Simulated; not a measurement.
Reactions of CH6FGeN (`C[NH][GeH2][F]`).

Computed with an electronic-structure code on PBE0-D4/def2-TZVP structures; ΔE is electronic, products minus reactants. CCSD(T)/CBS is the MP2 limit (def2-TZVPP, def2-QZVPP) plus CCSD(T) − MP2 in def2-TZVPP, frozen cores. This one scheme is used for every species. Functionals use def2-TZVPP. B3LYP here is the variant with VWN-RPA as its local correlation; programs differ in this. Triplets are unrestricted, without spin–orbit coupling. For Br, Ge, Se outer-core shells are correlated without core-valence functions, which leaves a few kJ/mol of doubt a bond. Scalar relativity is left out up to krypton. One conformer a species, not always the lowest.

```csv
reaction,HF/CBS(def2) (kJ/mol),B3LYP-D4 (kJ/mol),ωB97X-V (kJ/mol),PBE-D4 (kJ/mol)
`C[NH][GeH2][F]` + `O[SiH2]O[SiH2]F` → `C[NH][GeH3]` + `O[SiH2]O[SiH](F)F`,-82,-80,-77,-76
`C[NH][GeH2][F]` + `CC(F)(F)Cl` → `C[NH][GeH2][CH3]` + `FC(F)(F)Cl`,129,120,118,110
`C[NH][GeH2][F]` + CH₄ → `C[NH][GeH2][CH3]` + H–F,123,105,104,96
`C[NH][GeH2][F]` → `[F][GeH]` + CH₃NH₂,126,119,145,125
`C[NH][GeH2][F]` + `[OH][Ge]([OH])([F])[Cl]` → `C[O][Ge]([OH])([F])[Cl]` + `[NH2][GeH2][F]`,8,11,12,14
`C[NH][GeH2][F]` + `[OH][GeH3]` → `[F][GeH2][O][GeH3]` + CH₃NH₂,-44,-32,-32,-26
`C[NH][GeH2][F]` + HBr → `[F][GeH2][Br]` + CH₃NH₂,-70,-61,-59,-62
`C[NH][GeH2][F]` + `C[SeH]` → `C[Se][GeH2][F]` + CH₃NH₂,-35,-43,-38,-48
`C[NH][GeH2][F]` + CH₃NH₂ → `C[NH][GeH2][NH]C` + H–F,90,69,71,65
`C[NH][GeH2][F]` → `[CH2]` (triplet) + `[NH2][GeH2][F]`,251,390,407,403
```

Q: Give the CCSD(T)/CBS values in the same order. (Estimate.)

A: the program gave: -84, 122, 91, 141, 14, -30, -56, -40, 59, 395 kJ/mol.

Largest T1 diagnostic: 0.014, for `[F][GeH]`.

Wall times of runs on species here (2 to 15 atoms): PBE-D4/def2-TZVPP single point (22 runs), 0.2 to 16 s each on 2 to 4 threads, plus one NVIDIA H100 GPU for one of the runs; PBE0-D4/def2-TZVP vibrational analysis (17 runs), 1.2 s to 3.3 min each on 2 to 4 threads. They ran on various AMD EPYC, Arm Neoverse and Intel Xeon processors (where recorded). Some hosts and some GPUs were shared, and the program was a development build.
